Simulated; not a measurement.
System: AlH3, charge 0, multiplicity 3. 
Geometry from a B3LYP-D3(BJ)/def2-TZVP optimisation:
```xyz
4

Al    -0.0999    -0.1304     0.1604
H      1.2990     0.2345     0.8184
H     -0.1687     1.0685    -1.2813
H      0.1679     0.3922    -1.6217
```
Charge 0, spin multiplicity 3.

Total electronic energies in hartree. Cores are frozen in MP2, double hybrids, RPA and coupled cluster. Open shells: UHF or UKS. Spin-orbit coupling is left out. Non-relativistic. FCI takes restricted orbitals. Basis-set limits of correlation are two-point, X^-3; Hartree-Fock from the larger set.

```tsv
level	program	energy (Eh)
HF/6-31G*	unnamed code	-243.51595
HF/cc-pV(D+d)Z	unnamed code	-243.54206
revPBE-D4/def2-TZVPD	unnamed code + dftd4	-244.05955
PBE0/STO-3G	unnamed code	-240.91624
BHLYP/def2-TZVPD	unnamed code	-244.09358
r2SCAN0/def2-TZVPD	unnamed code	-244.06965
CAM-B3LYP-D4/def2-TZVPD	unnamed code + dftd4	-244.09823
wB97X-V/def2-TZVPD	unnamed code	-244.04769
RPA@PBE/cc-pV(Q+d)Z	unnamed code	-243.76518
MP2/aug-cc-pV(T+d)Z	unnamed code	-243.63806
MP2/def2-TZVPP	unnamed code	-243.63136
MP2/cc-pV(Q+d)Z	unnamed code	-243.64383
SCS-MP2/6-31G	unnamed code	-243.54133
SCS-MP2/cc-pV(D+d)Z	unnamed code	-243.61616
SCS-MP2/cc-pwCVTZ	unnamed code	-243.64311
CCSD/def2-SVP	unnamed code	-243.54831
CCSD/aug-cc-pV(T+d)Z	unnamed code	-243.65934
CCSD/cc-pVTZ	unnamed code	-243.65653
CCSD(T)/cc-pV(T+d)Z	unnamed code	-243.65973
CCSD(T)/def2-TZVPP	unnamed code	-243.65514
FCI/STO-3G	unnamed code	-240.54139
FCI/6-31G	unnamed code	-243.55523
CCSD(T)/CBS(aug-cc-pV(T+d)Z,aug-cc-pV(Q+d)Z)	unnamed code	-243.6694
```

Totals of different functionals don't rank their quality; only differences between species are comparable.
